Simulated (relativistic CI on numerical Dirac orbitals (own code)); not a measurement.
# Bk XIII: computed level list

Method of calculation: Dirac-Coulomb-Breit CI, separate exchange-only KLI orbitals for each configuration, QED by a radiative potential, unscaled Slater integrals (own radial code, finite nucleus).

CI space (outside the closed core [Xe] 4f14 5d10): 5f3 6s2 6p2, 5f 6s2 6p4, 5f5 6s2, 5f4 6s2 6p, 5f2 6s 6p4, 5f 6s2 6p3 6d, 5f 6s2 6p3 7s, 5f4 6s2 7s, 5f2 6s2 6p2 7s, 5f 6s2 6p2 7s2, 5f3 6s2 7s2. The list is cut by size and lacks configurations that can hold low levels.

```csv
No.,Configuration,Term,J,E (eV),%,Next component (%),Landé g
1,5f3(4I°) 6p2(1S),4I°,9/2,0.0000,38,26 6K°,0.760
2,5f3(4I°) 6p2(1S),4I°,11/2,1.9038,30,22 6K°,0.969
3,5f3(4F°) 6p2(1S),4F°,3/2,2.0106,36,19 2D°,0.647
4,5f3(4G°) 6p2(1S),4G°,5/2,3.0935,27,17 4F°,0.807
5,5f3(2G°) 6p2(1S),2G°,9/2,3.3033,18,17 2H°,1.019
6,5f3(4I°) 6p2(1S),4I°,13/2,3.3779,24,14 6I°,1.081
7,5f3(4F°) 6p2(1S),4F°,5/2,3.7734,21,19 4G°,0.860
8,5f3(2G°) 6p2(1S),2G°,7/2,3.9345,18,16 4F°,1.061
9,5f3(4S°) 6p2(3P),6P°,3/2,3.9636,21,18 4P°,1.515
10,5f3(4I°) 6p2(1S),4I°,15/2,4.4969,29,18 2K°,1.136
11,5f3(4G°) 6p2(1S),4G°,7/2,4.5444,28,18 6H°,1.036
12,5f3(4F°) 6p2(1S),4F°,9/2,5.3933,21,13 4G°,1.185
13,5f3(4D°) 6p2(1S),4D°,3/2,5.4557,17,17 4F°,1.146
14,5f3(2H°) 6p2(3P),4G°,11/2,5.4808,22,21 2H°,1.117
15,5f3(2K°) 6p2(1S),2K°,13/2,5.5110,28,24 4L°,0.965
16,5f3(4D°) 6p2(1S),4D°,1/2,5.5664,43,23 6F°,0.227
17,5f3(4D°) 6p2(1S),4D°,5/2,5.7388,20,15 2D°,1.209
18,5f3(4G°) 6p2(1S),4G°,9/2,6.0684,19,12 2H°,1.098
19,5f3(2G°) 6p2(1S),2G°,7/2,6.1382,20,17 4H°,1.022
20,5f3(2L°) 6p2(1S),2L°,15/2,6.3695,21,17 4M°,1.038
21,5f3(2H°) 6p2(1S),2H°,11/2,6.6783,27,21 2I°,1.044
22,5f3(2D°) 6p2(1S),2D°,3/2,6.7793,20,17 4F°,1.169
23,5f3(2D°) 6p2(1S),2D°,5/2,7.2283,26,19 4D°,1.200
24,5f3(4G°) 6p2(1S),4G°,11/2,7.5641,22,14 2I°,1.131
25,5f3(2H°) 6p2(1S),2H°,9/2,7.5978,25,19 4I°,1.022
26,5f3(2P°) 6p2(3P),4D°,1/2,7.6524,41,29 2P°,0.382
27,5f3(4D°) 6p2(1S),4D°,7/2,7.9058,32,16 6P°,1.411
28,5f3(2D°) 6p2(1S),2D°,3/2,8.1781,23,21 4F°,1.009
29,5f3(2I°) 6p2(1S),2I°,13/2,8.2980,32,20 4H°,1.068
30,5f3(2L°) 6p2(1S),2L°,17/2,8.5284,32,23 4K°,1.059
31,5f3(2F°) 6p2(1S),2F°,5/2,8.6868,22,20 4G°,1.009
32,5f3(2K°) 6p2(1S),2K°,15/2,8.6977,22,20 2L°,1.034
33,5f3(2G°) 6p2(1S),2G°,9/2,8.7782,21,17 2H°,1.092
34,5f3(2D°) 6p2(1S),2D°,3/2,9.7913,24,19 4F°,1.059
35,5f3(2H°) 6p2(1S),2H°,11/2,10.0320,23,18 4G°,1.080
36,5f3(2F°) 6p2(1S),2F°,7/2,10.2528,28,16 4D°,1.141
37,5f3(2G°) 6p2(1S),2G°,9/2,10.6212,29,17 2H°,1.084
38,5f3(2G°) 6p2(1S),2G°,7/2,10.6825,33,25 4H°,0.931
39,5f3(2D°) 6p2(1S),2D°,5/2,10.7683,21,20 2F°,1.127
40,5f4(5I) 6p,6K°,9/2,12.4060,55,31 4I°,0.653
41,5f4(5I) 6p,6K°,11/2,13.7867,56,18 4I°,0.888
42,5f4(5I) 6p,4H°,7/2,13.9062,48,29 6I°,0.644
43,5f3(2F°) 6p2(1S),2F°,7/2,14.0911,29,16 2G°,1.121
44,5f3(2F°) 6p2(1S),2F°,5/2,14.1305,32,29 4G°,0.859
45,5f4(5I) 6p,4H°,9/2,14.5037,31,22 6I°,0.946
46,5f4(5I) 6p,6K°,13/2,14.8160,38,20 4K°,1.013
47,5f4(3D) 6p,4F°,5/2,14.8366,22,17 6G°,0.918
48,5f4(5F) 6p,6G°,3/2,14.9698,49,36 4F°,0.277
49,5f4(5I) 6p,4K°,15/2,15.5193,24,18 4L°,1.055
50,5f4(5G) 6p,6H°,5/2,15.7048,37,29 4G°,0.585
51,5f4(5I) 6p,4H°,11/2,15.8809,27,25 6H°,1.100
52,5f4(3G) 6p,4H°,7/2,15.9016,27,19 4G°,0.921
53,5f4(5I) 6p,4H°,9/2,16.0134,22,12 4I°,0.949
54,5f4(3K) 6p,4K°,17/2,16.1176,22,21 2L°,1.065
55,5f4(5S) 6p,6P°,3/2,16.1566,28,18 4P°,1.578
56,5f4(5F) 6p,6G°,5/2,16.3505,18,16 6F°,1.198
57,5f4(5S) 6p,6P°,3/2,16.3730,18,16 4F°,1.179
58,5f4(5F) 6p,6G°,7/2,16.5954,34,19 4G°,1.074
59,5f4(3K) 6p,4L°,13/2,16.7195,36,17 2K°,0.990
60,5f4(5I) 6p,4I°,13/2,16.8421,21,20 6H°,1.074
61,5f4(3G) 6p,4F°,7/2,17.0335,16,11 4G°,1.098
62,5f4(3L) 6p,4M°,15/2,17.0887,30,13 6I°,1.024
63,5f4(5F) 6p,4D°,1/2,17.1362,41,40 6F°,-0.156
64,5f4(5F) 6p,4F°,5/2,17.2919,18,12 2F°,1.125
65,5f4(3G) 6p,4F°,9/2,17.2922,26,14 4G°,1.235
66,5f4(5I) 6p,4I°,15/2,17.4136,30,25 6H°,1.159
67,5f4(3G) 6p,2F°,5/2,17.4140,16,15 4P°,1.171
68,5f4(3K) 6p,2I°,11/2,17.4258,25,17 4K°,0.971
69,5f4(5F) 6p,6G°,9/2,17.4862,22,20 4G°,1.150
70,5f4(5F) 6p,6F°,7/2,17.6191,17,15 4F°,1.202
```

Energies count from the lowest computed level; ° marks odd parity. Percentages are summed over parent terms; the parents shown are those of the largest component, closed shells are left out there.

The mean weight of the leading LS term, summed over parents, in these 70 levels is 27 %, and that of the leading jj configuration (from the same eigenvectors) 68 %, so jj coupling describes them better and the LS labels are nominal.

At this charge transitions that keep the count of f electrons are usually good to a few per cent. Terms inside the open d or f shell come out 10 to 20 % too wide with unscaled integrals. Levels and lines within the n = 5 or 6 shells can be off by up to 10 % or somewhat more, and those that change n by about 2 %, since core polarisation is missing. Levels that differ in their count of f electrons can be misplaced by several ten thousand cm⁻¹, since the correlation energy of f electrons is missing or only estimated; rates across such gaps can be off by orders of magnitude.

LS names give the leading component of a level, which can be under half, so a name can repeat, a term be missing and a line seem to break the LS rules.

Cost: the calculation behind this took 3.2 s on one thread (processor not recorded).
